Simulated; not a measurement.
Consider the formal exchange of groups at a C–B bond: `CCB(N)S` + `[F][GaH][SH]` → `C[CH2][Ga]([F])[SH]` + `NBS`.

Calculated with an electronic-structure code (gas phase, PBE0-D4/def2-TZVP geometries, no zero-point term in ΔE). CBS: MP2 limit from def2 TZ/QZ plus the TZ coupled-cluster correction, frozen cores. DFT in def2-TZVPP. HSE06 is defined as in plane-wave codes. For Ga outer-core shells are correlated without core-valence functions, which leaves a few kJ/mol of doubt a bond. Scalar relativity is left out up to krypton. Each species was taken in one conformer, which may not be the lowest.

```json
{"level": "PBE-D4", "ΔE (kJ/mol)": "5.7"}
{"level": "r2SCAN-D4", "ΔE (kJ/mol)": "8.9"}
{"level": "B97M-V", "ΔE (kJ/mol)": "20.6"}
{"level": "HSE06-D4", "ΔE (kJ/mol)": "7.8"}
{"level": "ωB97M-V", "ΔE (kJ/mol)": "9.9"}
{"level": "PBE-QIDH", "ΔE (kJ/mol)": "8.0"}
{"level": "PBE0", "ΔE (kJ/mol)": "7.2"}
{"level": "CCSD(T)/def2-SVP", "ΔE (kJ/mol)": "12.4"}
```

**Question.** What does CCSD(T)/CBS give? (Estimate.)

**Answer.** Computed: +2.1 kJ/mol. The listed levels differ from it by 3.6, 6.8, 18.5, 5.7, 7.8, 5.9, 5.1, 10.3 kJ/mol.

Largest T1 diagnostic among the species: 0.014.

In def2-TZVPP, CCSD(T) changes the Hartree–Fock value by −4.0 kJ/mol (the triples alone add −0.5 kJ/mol) and MP2 changes it by −5.5 kJ/mol. From BLYP to BHLYP (50 % exact exchange), in def2-TZVPP and without D4, ΔE moves by +7.9 kJ/mol.

CCSD(T)/CBS has its own doubt, a few kJ/mol and more with outer-core shells, so smaller differences from it don't rank the levels.

Wall times of runs on species here (5 to 13 atoms): PBE-D4/def2-TZVPP single point (4 runs), 2 to 3.9 s each; r2SCAN-D4/def2-TZVPP single point (4 runs), 3.7 to 7.5 s each; wB97M-V/def2-TZVPP single point (4 runs), 7 to 18 s each; PBE0-D4/def2-TZVP vibrational analysis (4 runs), 53 s to 3.8 min each. They ran on 2 to 4 threads of Arm Neoverse V1 (where recorded). Some hosts were shared, and the program was a development build.
